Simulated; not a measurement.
Reactions of C$_{2}$H$_{7}$NOSi, SMILES `CN[SiH2]C=O`.

Computed with an electronic-structure code on PBE0-D4/def2-TZVP structures; ΔE is electronic, products minus reactants. CCSD(T)/CBS is the MP2 limit (def2-TZVPP, def2-QZVPP) plus CCSD(T) − MP2 in def2-TZVPP, frozen cores. This one scheme is used for every species. Functionals use def2-TZVPP. B3LYP here is the variant with VWN-RPA as its local correlation; programs differ in this. Triplets are unrestricted, without spin–orbit coupling. Each species was taken in one conformer, which may not be the lowest.

```json
{"reaction": "`CN[SiH2]C=O` + `N[SiH2]O[SiH3]` → `CN[SiH2][SiH2]N` + `O=CO[SiH3]`", "B3LYP-D4 (eV)": "0.93", "CCSD(T)/CBS(def2) (eV)": "1.01"}
{"reaction": "`CN[SiH2]C=O` → `C=NCO[SiH3]`", "B3LYP-D4 (eV)": "-0.09", "CCSD(T)/CBS(def2) (eV)": "-0.11"}
{"reaction": "`CN[SiH2]C=O` + CH₃OH → `CN[SiH2]OC` + `C=O`", "B3LYP-D4 (eV)": "-1.26", "CCSD(T)/CBS(def2) (eV)": "-1.28"}
{"reaction": "`CN[SiH2]C=O` + NH₃ → `CN[SiH2]N` + `C=O`", "B3LYP-D4 (eV)": "-0.73", "CCSD(T)/CBS(def2) (eV)": "-0.76"}
{"reaction": "`CN[SiH2]C=O` + H–F → `CN[SiH2]F` + `C=O`", "B3LYP-D4 (eV)": "-1.76", "CCSD(T)/CBS(def2) (eV)": "-1.74"}
{"reaction": "`CN[SiH2]C=O` + `BN[SiH2]F` → `BN[SiH2]NC` + `O=C[SiH2]F`", "B3LYP-D4 (eV)": "0.10", "CCSD(T)/CBS(def2) (eV)": "0.10"}
{"reaction": "`CN[SiH2]C=O` → `C[SiH2]C(N)=O`", "B3LYP-D4 (eV)": "-0.87", "CCSD(T)/CBS(def2) (eV)": "-0.80"}
{"reaction": "`CN[SiH2]C=O` → `N[SiH2]C=O` + `[CH2]` (triplet)", "B3LYP-D4 (eV)": "4.06", "CCSD(T)/CBS(def2) (eV)": "4.10"}
{"reaction": "`CN[SiH2]C=O` + NH₃ → `N[SiH2]C=O` + CH₃NH₂", "B3LYP-D4 (eV)": "0.04", "CCSD(T)/CBS(def2) (eV)": "0.04"}
{"reaction": "`CN[SiH2]C=O` + `O[SiH](O)S` → `CN[SiH2]O` + `O=C[SiH](O)S`", "B3LYP-D4 (eV)": "-0.01", "CCSD(T)/CBS(def2) (eV)": "-0.02"}
```

Largest T1 diagnostic: 0.016, for `O=CO[SiH3]`.

Wall-clock times of runs on species here (2 to 15 atoms): PBE0-D4/def2-TZVPP single point (22 runs), 0.15 to 12 s each on 2 to 4 threads, plus one NVIDIA H100 GPU for 2 of the runs; PBE0-D4/def2-TZVP vibrational analysis (16 runs), 1.2 s to 3.2 min each on 2 to 4 threads. They ran on various AMD EPYC, Arm Neoverse and Intel Xeon processors (where recorded). Some hosts and some GPUs were shared with other jobs. The program was a development build.
